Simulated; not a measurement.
# Nudged elastic band run: BFH₅O₂P

Input file:

```yaml
crystal:
  periodic: [false, false, false]
  atoms:
    - { symbol: B, position_ang: [0.273992, -0.948306, -0.578693] }
    - { symbol: F, position_ang: [1.277614, -0.668333, 0.280178] }
    - { symbol: O, position_ang: [0.284384, -2.126945, -1.245752] }
    - { symbol: H, position_ang: [1.052035, -2.659799, -1.019217] }
    - { symbol: O, position_ang: [-0.725678, -0.070394, -0.770364] }
    - { symbol: H, position_ang: [-0.631003, 0.730437, -0.230789] }
    - { symbol: P, position_ang: [-0.16533, 2.627722, 1.293724] }
    - { symbol: H, position_ang: [-1.105071, 3.3106, 2.119948] }
    - { symbol: H, position_ang: [0.505641, 3.813188, 0.876168] }
    - { symbol: H, position_ang: [0.742917, 2.34043, 2.353099] }
basis:
  gaussian: { orbitals: def2-SVP }
hamiltonian:
  xc: pbe0
neb:
  order_check: false
  images: 5
  f_tol: 0.05
  max_iterations: 60
  final_atoms:
    - { symbol: B, position_ang: [-0.14664247, 0.46057996, -0.32685625] }
    - { symbol: F, position_ang: [1.07455121, 0.1204538, 2.22312442] }
    - { symbol: O, position_ang: [0.9047197, -0.07689758, -0.99413209] }
    - { symbol: H, position_ang: [0.85061842, -1.02252413, -1.16978295] }
    - { symbol: O, position_ang: [-1.28370156, -0.1811223, 0.0398366] }
    - { symbol: H, position_ang: [-1.30786743, -1.12723643, -0.139862] }
    - { symbol: P, position_ang: [-0.09634272, 2.38173434, -0.02280413] }
    - { symbol: H, position_ang: [-0.61709603, 2.38466224, 1.30501279] }
    - { symbol: H, position_ang: [1.27498719, 2.48613892, 0.35418017] }
    - { symbol: H, position_ang: [0.85627469, 0.92281119, 1.80958545] }
  initial_path:
    images:
      - { positions_ang: [[0.273992, -0.948306, -0.578693], [1.277614, -0.668333, 0.280178], [0.284384, -2.126945, -1.245752], [1.052035, -2.659799, -1.019217], [-0.725678, -0.070394, -0.770364], [-0.631003, 0.730437, -0.230789], [-0.16533, 2.627722, 1.293724], [-1.105071, 3.3106, 2.119948], [0.505641, 3.813188, 0.876168], [0.742917, 2.34043, 2.353099]] }
      - { positions_ang: [[0.17653112, -0.63107246, -0.38492984], [0.82318952, -0.4358717, 0.74379995], [0.59913918, -1.44013983, -1.04773664], [1.19717781, -2.11789594, -0.93995689], [-0.88666367, -0.02971037, -0.76417275], [-1.00972778, 0.23159742, -0.33820634], [-0.05853924, 2.45231578, 1.08744073], [-0.51546947, 2.91845575, 2.08003033], [0.68291766, 3.4768747, 0.52158564], [0.50094587, 1.92404665, 2.12044779]] }
      - { positions_ang: [[0.07907024, -0.31383891, -0.19116668], [0.36876503, -0.20341041, 1.2074219], [0.91389436, -0.75333466, -0.84972128], [1.34232063, -1.57599287, -0.86069677], [-1.04764934, 0.01097325, -0.75798149], [-1.38845256, -0.26724216, -0.44562367], [0.04825153, 2.27690955, 0.88115746], [0.07413207, 2.5263115, 2.04011266], [0.86019431, 3.1405614, 0.16700329], [0.25897474, 1.50766331, 1.88779657]] }
      - { positions_ang: [[-0.01839065, 0.00339463, 0.00259648], [-0.08565945, 0.02905089, 1.67104386], [1.22864953, -0.0665295, -0.65170591], [1.48746344, -1.03408981, -0.78143666], [-1.20863501, 0.05165688, -0.75179024], [-1.76717734, -0.76608173, -0.55304101], [0.15504229, 2.10150333, 0.67487419], [0.6637336, 2.13416726, 2.000195], [1.03747097, 2.8042481, -0.18757907], [0.01700361, 1.09127996, 1.65514536]] }
      - { positions_ang: [[-0.06114125, 0.15578974, -0.1072211], [0.30107744, 0.05951853, 1.85507071], [1.12067292, -0.06998553, -0.76584797], [1.27518176, -1.03023458, -0.91088542], [-1.23365719, -0.02593618, -0.48791463], [-1.61407404, -0.88646663, -0.41531467], [0.07124729, 2.19491366, 0.44231475], [0.23679039, 2.21766558, 1.76846759], [1.11664304, 2.69821171, -0.00699265], [0.29676063, 1.0351237, 1.70662539]] }
      - { positions_ang: [[-0.10389186, 0.30818485, -0.21703867], [0.68781433, 0.08998616, 2.03909757], [1.01269631, -0.07344155, -0.87999003], [1.06290009, -1.02637936, -1.04033419], [-1.25867938, -0.10352924, -0.22403901], [-1.46097073, -1.00685153, -0.27758834], [-0.01254772, 2.288324, 0.20975531], [-0.19015282, 2.30116391, 1.53674019], [1.19581512, 2.59217532, 0.17359376], [0.57651766, 0.97896745, 1.75810542]] }
      - { positions_ang: [[-0.14664247, 0.46057996, -0.32685625], [1.07455121, 0.1204538, 2.22312442], [0.9047197, -0.07689758, -0.99413209], [0.85061842, -1.02252413, -1.16978295], [-1.28370156, -0.1811223, 0.0398366], [-1.30786743, -1.12723643, -0.139862], [-0.09634272, 2.38173434, -0.02280413], [-0.61709603, 2.38466224, 1.30501279], [1.27498719, 2.48613892, 0.35418017], [0.85627469, 0.92281119, 1.80958545]] }
```

Command:

```bash
$ dft run input.yaml --threads 2 --pin off --max-ram 3072MiB --backend cpu --events-out ev --progress --plain --runs-dir out
```

Output, in part (warnings, iteration lines):

```
NEB end point (image 0): max|allowed force component| = 2.856e-2 eV/Å (the criterion of neb.relax_end_points is 1.000e-2)
NEB end point (image 6): max|allowed force component| = 1.690e-2 eV/Å (the criterion of neb.relax_end_points is 1.000e-2)
NEB iter   1: max|band force component| = 1.262e2 eV/Å  barrier→ = 24.1033 eV  barrier← = 22.4859 eV  Δτ_max = 0.2000 Å  (183 SCF iters)
NEB iter   2: max|band force component| = 2.961e1 eV/Å  barrier→ = 5.3685 eV  barrier← = 3.7511 eV  Δτ_max = 0.2000 Å  (166 SCF iters)
NEB iter   3: max|band force component| = 1.694e1 eV/Å  barrier→ = 3.9395 eV  barrier← = 2.3221 eV  Δτ_max = 0.1955 Å  (148 SCF iters)
NEB iter   4: max|band force component| = 6.236e0 eV/Å  barrier→ = 3.2567 eV  barrier← = 1.6393 eV  Δτ_max = 0.1983 Å  (153 SCF iters)
NEB iter   5: max|band force component| = 4.009e0 eV/Å  barrier→ = 2.8118 eV  barrier← = 1.1944 eV  Δτ_max = 0.1950 Å  (154 SCF iters)
NEB iter   6: max|band force component| = 4.176e0 eV/Å  barrier→ = 2.8331 eV  barrier← = 1.2156 eV  Δτ_max = 0.1015 Å  (148 SCF iters)
NEB iter   7: max|band force component| = 3.307e0 eV/Å  barrier→ = 2.7730 eV  barrier← = 1.1556 eV  Δτ_max = 0.1007 Å  (143 SCF iters)
NEB iter   8: max|band force component| = 1.781e0 eV/Å  barrier→ = 2.6500 eV  barrier← = 1.0326 eV  Δτ_max = 0.1011 Å  (143 SCF iters)
NEB iter   9: max|band force component| = 1.348e0 eV/Å  barrier→ = 2.4545 eV  barrier← = 0.8371 eV  Δτ_max = 0.1012 Å  (142 SCF iters)
NEB iter  10: max|band force component| = 9.850e-1 eV/Å  barrier→ = 2.2799 eV  barrier← = 0.6624 eV  Δτ_max = 0.1000 Å  (143 SCF iters)
NEB iter  11: max|band force component| = 9.582e-1 eV/Å  barrier→ = 2.1406 eV  barrier← = 0.5231 eV  Δτ_max = 0.1005 Å  (142 SCF iters)
NEB iter  12: max|band force component| = 6.572e-1 eV/Å  barrier→ = 2.0367 eV  barrier← = 0.4192 eV  Δτ_max = 0.1019 Å  (142 SCF iters)
NEB iter  13: max|band force component| = 6.214e-1 eV/Å  barrier→ = 1.9476 eV  barrier← = 0.3302 eV  CI = image 4  Δτ_max = 0.2000 Å  (147 SCF iters)
NEB iter  14: max|band force component| = 5.739e-1 eV/Å  barrier→ = 1.8078 eV  barrier← = 0.1904 eV  CI = image 4  Δτ_max = 0.2000 Å  (142 SCF iters)
NEB iter  15: max|band force component| = 4.297e-1 eV/Å  barrier→ = 1.7994 eV  barrier← = 0.1819 eV  CI = image 5  Δτ_max = 0.1983 Å  (143 SCF iters)
NEB iter  16: max|band force component| = 4.194e-1 eV/Å  barrier→ = 1.7741 eV  barrier← = 0.1567 eV  CI = image 5  Δτ_max = 0.1949 Å  (144 SCF iters)
NEB iter  17: max|band force component| = 5.133e-1 eV/Å  barrier→ = 1.7447 eV  barrier← = 0.1273 eV  CI = image 5  Δτ_max = 0.0994 Å  (142 SCF iters)
NEB iter  18: max|band force component| = 2.536e-1 eV/Å  barrier→ = 1.7294 eV  barrier← = 0.1120 eV  CI = image 5  Δτ_max = 0.1975 Å  (146 SCF iters)
NEB iter  19: max|band force component| = 7.214e-1 eV/Å  barrier→ = 1.7021 eV  barrier← = 0.0847 eV  CI = image 5  Δτ_max = 0.1007 Å  (146 SCF iters)
NEB iter  20: max|band force component| = 6.201e-1 eV/Å  barrier→ = 1.6947 eV  barrier← = 0.0773 eV  CI = image 5  Δτ_max = 0.1005 Å  (143 SCF iters)
NEB iter  21: max|band force component| = 6.356e-1 eV/Å  barrier→ = 1.6946 eV  barrier← = 0.0772 eV  CI = image 5  Δτ_max = 0.0503 Å  (143 SCF iters)
NEB iter  22: max|band force component| = 5.470e-1 eV/Å  barrier→ = 1.6961 eV  barrier← = 0.0787 eV  CI = image 5  Δτ_max = 0.0503 Å  (147 SCF iters)
NEB iter  23: max|band force component| = 3.988e-1 eV/Å  barrier→ = 1.6998 eV  barrier← = 0.0823 eV  CI = image 5  Δτ_max = 0.0502 Å  (147 SCF iters)
NEB iter  24: max|band force component| = 2.964e-1 eV/Å  barrier→ = 1.7064 eV  barrier← = 0.0890 eV  CI = image 5  Δτ_max = 0.0501 Å  (148 SCF iters)
NEB iter  25: max|band force component| = 3.154e-1 eV/Å  barrier→ = 1.7161 eV  barrier← = 0.0987 eV  CI = image 5  Δτ_max = 0.1002 Å  (147 SCF iters)
NEB iter  26: max|band force component| = 3.471e-1 eV/Å  barrier→ = 1.7545 eV  barrier← = 0.1371 eV  CI = image 5  Δτ_max = 0.1907 Å  (146 SCF iters)
NEB iter  27: max|band force component| = 4.432e-1 eV/Å  barrier→ = 1.8168 eV  barrier← = 0.1994 eV  CI = image 5  Δτ_max = 0.1851 Å  (150 SCF iters)
NEB iter  28: max|band force component| = 4.056e-1 eV/Å  barrier→ = 1.8496 eV  barrier← = 0.2321 eV  CI = image 5  Δτ_max = 0.1773 Å  (144 SCF iters)
NEB iter  29: max|band force component| = 5.059e-1 eV/Å  barrier→ = 1.8570 eV  barrier← = 0.2396 eV  CI = image 5  Δτ_max = 0.0910 Å  (132 SCF iters)
NEB iter  30: max|band force component| = 4.639e-1 eV/Å  barrier→ = 1.8450 eV  barrier← = 0.2275 eV  CI = image 5  Δτ_max = 0.0926 Å  (150 SCF iters)
NEB iter  31: max|band force component| = 3.991e-1 eV/Å  barrier→ = 1.8309 eV  barrier← = 0.2135 eV  CI = image 5  Δτ_max = 0.0924 Å  (145 SCF iters)
NEB iter  32: max|band force component| = 2.779e0 eV/Å  barrier→ = 1.9830 eV  barrier← = 0.3656 eV  CI = image 3  Δτ_max = 0.0456 Å  (148 SCF iters)
NEB iter  33: max|band force component| = 2.699e0 eV/Å  barrier→ = 1.9621 eV  barrier← = 0.3447 eV  CI = image 3  Δτ_max = 0.0915 Å  (133 SCF iters)
NEB iter  34: max|band force component| = 1.010e0 eV/Å  barrier→ = 1.9069 eV  barrier← = 0.2895 eV  CI = image 5  Δτ_max = 0.1863 Å  (131 SCF iters)
NEB iter  35: max|band force component| = 2.771e0 eV/Å  barrier→ = 2.2049 eV  barrier← = 0.5875 eV  CI = image 3  Δτ_max = 0.1985 Å  (145 SCF iters)
NEB iter  36: max|band force component| = 1.035e0 eV/Å  barrier→ = 1.9069 eV  barrier← = 0.2895 eV  CI = image 5  Δτ_max = 0.2000 Å  (145 SCF iters)
NEB iter  37: max|band force component| = 2.903e0 eV/Å  barrier→ = 2.2005 eV  barrier← = 0.5831 eV  CI = image 3  Δτ_max = 0.2000 Å  (154 SCF iters)
NEB iter  38: max|band force component| = 9.088e-1 eV/Å  barrier→ = 1.8990 eV  barrier← = 0.2815 eV  CI = image 5  Δτ_max = 0.2000 Å  (147 SCF iters)
NEB iter  39: max|band force component| = 2.723e0 eV/Å  barrier→ = 2.2412 eV  barrier← = 0.6238 eV  CI = image 3  Δτ_max = 0.2000 Å  (138 SCF iters)
NEB iter  40: max|band force component| = 9.802e-1 eV/Å  barrier→ = 1.8835 eV  barrier← = 0.2661 eV  CI = image 5  Δτ_max = 0.2000 Å  (158 SCF iters)
NEB iter  41: max|band force component| = 2.466e0 eV/Å  barrier→ = 2.3181 eV  barrier← = 0.7007 eV  CI = image 3  Δτ_max = 0.2000 Å  (150 SCF iters)
NEB iter  42: max|band force component| = 2.337e0 eV/Å  barrier→ = 1.9797 eV  barrier← = 0.3623 eV  CI = image 3  Δτ_max = 0.2000 Å  (148 SCF iters)
NEB iter  43: max|band force component| = 1.308e0 eV/Å  barrier→ = 1.9054 eV  barrier← = 0.2880 eV  CI = image 5  Δτ_max = 0.2000 Å  (158 SCF iters)
NEB iter  44: max|band force component| = 1.074e0 eV/Å  barrier→ = 1.7322 eV  barrier← = 0.1147 eV  CI = image 5  Δτ_max = 0.2000 Å  (143 SCF iters)
NEB iter  45: max|band force component| = 2.120e0 eV/Å  barrier→ = 2.0064 eV  barrier← = 0.3889 eV  CI = image 3  Δτ_max = 0.1995 Å  (150 SCF iters)
NEB iter  46: max|band force component| = 1.389e0 eV/Å  barrier→ = 1.6676 eV  barrier← = 0.0502 eV  CI = image 5  Δτ_max = 0.2000 Å  (139 SCF iters)
NEB iter  47: max|band force component| = 2.637e0 eV/Å  barrier→ = 2.4471 eV  barrier← = 0.8296 eV  CI = image 3  Δτ_max = 0.1966 Å  (150 SCF iters)
NEB iter  48: max|band force component| = 2.640e0 eV/Å  barrier→ = 1.9694 eV  barrier← = 0.3520 eV  CI = image 3  Δτ_max = 0.1961 Å  (151 SCF iters)
NEB iter  49: max|band force component| = 1.923e0 eV/Å  barrier→ = 1.8201 eV  barrier← = 0.2027 eV  CI = image 5  Δτ_max = 0.2000 Å  (143 SCF iters)
NEB iter  50: max|band force component| = 2.932e0 eV/Å  barrier→ = 2.0871 eV  barrier← = 0.4696 eV  CI = image 3  Δτ_max = 0.1983 Å  (138 SCF iters)
NEB iter  51: max|band force component| = 2.434e0 eV/Å  barrier→ = 1.8701 eV  barrier← = 0.2527 eV  CI = image 5  Δτ_max = 0.2000 Å  (136 SCF iters)
NEB iter  52: max|band force component| = 2.790e0 eV/Å  barrier→ = 1.8124 eV  barrier← = 0.1949 eV  CI = image 3  Δτ_max = 0.1992 Å  (136 SCF iters)
NEB iter  53: max|band force component| = 2.609e0 eV/Å  barrier→ = 1.9123 eV  barrier← = 0.2949 eV  CI = image 5  Δτ_max = 0.1970 Å  (136 SCF iters)
NEB iter  54: max|band force component| = 2.597e0 eV/Å  barrier→ = 1.7809 eV  barrier← = 0.1635 eV  CI = image 3  Δτ_max = 0.1975 Å  (138 SCF iters)
NEB iter  55: max|band force component| = 2.764e0 eV/Å  barrier→ = 1.9086 eV  barrier← = 0.2912 eV  CI = image 5  Δτ_max = 0.2000 Å  (143 SCF iters)
NEB iter  56: max|band force component| = 2.953e0 eV/Å  barrier→ = 2.3963 eV  barrier← = 0.7788 eV  CI = image 3  Δτ_max = 0.2000 Å  (151 SCF iters)
NEB iter  57: max|band force component| = 3.103e0 eV/Å  barrier→ = 1.9463 eV  barrier← = 0.3289 eV  CI = image 5  Δτ_max = 0.1995 Å  (150 SCF iters)
NEB iter  58: max|band force component| = 2.736e0 eV/Å  barrier→ = 1.8494 eV  barrier← = 0.2320 eV  CI = image 3  Δτ_max = 0.1972 Å  (137 SCF iters)
NEB iter  59: max|band force component| = 3.551e0 eV/Å  barrier→ = 1.9665 eV  barrier← = 0.3491 eV  CI = image 5  Δτ_max = 0.1992 Å  (134 SCF iters)
NEB iter  60: max|band force component| = 2.862e0 eV/Å  barrier→ = 1.8894 eV  barrier← = 0.2720 eV  CI = image 3  Δτ_max = 0.1973 Å  (138 SCF iters)
Error: NEB band did not converge after 60 iterations: max|band force component| = 2.86e0 eV/Å (threshold 5.0e-2); raise `neb.max_iterations` in a new run, which can start from the last band evaluated (`neb.initial_path`, with `crystal.atoms` and `neb.final_atoms` set to its first and last images), …
```

The run ended unconverged. The band didn't meet its force threshold, so its energies are provisional: the largest band force was still 2.86 eV/Å, and over the last iterations the top moved between 1.85 and 1.97 eV. Neighbouring images lie up to 3.6 Å apart, so the band is torn or far too coarse. Inner images lie below an end point, which means an intermediate or an end that isn't the lowest structure nearby. The orbitals stay closed-shell, which can raise the energy where a bond breaks towards radicals; this wasn't checked here.

Final band (atoms are numbered from 1 in the order of the input):

```json
{"image": "0", "path coordinate (Å)": "0.00", "energy (kJ/mol)": "0.0", "B1–F2 (Å)": "1.35", "P7–H10 (Å)": "1.42", "B1–P7 (Å)": "4.06"}
{"image": "1", "path coordinate (Å)": "2.44", "energy (kJ/mol)": "4.1", "B1–F2 (Å)": "1.35", "P7–H10 (Å)": "1.42", "B1–P7 (Å)": "3.62"}
{"image": "2", "path coordinate (Å)": "4.88", "energy (kJ/mol)": "12.7", "B1–F2 (Å)": "1.35", "P7–H10 (Å)": "1.43", "B1–P7 (Å)": "3.45"}
{"image": "3", "path coordinate (Å)": "7.31", "energy (kJ/mol)": "182.3", "B1–F2 (Å)": "1.44", "P7–H10 (Å)": "1.49", "B1–P7 (Å)": "2.49"}
{"image": "4", "path coordinate (Å)": "10.87", "energy (kJ/mol)": "134.7", "B1–F2 (Å)": "3.10", "P7–H10 (Å)": "3.26", "B1–P7 (Å)": "1.95"}
{"image": "5", "path coordinate (Å)": "14.43", "energy (kJ/mol)": "174.6", "B1–F2 (Å)": "3.35", "P7–H10 (Å)": "3.42", "B1–P7 (Å)": "1.96"}
{"image": "6", "path coordinate (Å)": "16.73", "energy (kJ/mol)": "156.1", "B1–F2 (Å)": "2.85", "P7–H10 (Å)": "2.53", "B1–P7 (Å)": "1.95"}
```

Time of the run: 8.8 min on 2 threads of Arm Neoverse V2 (shared host), peak memory 0.22 GiB.
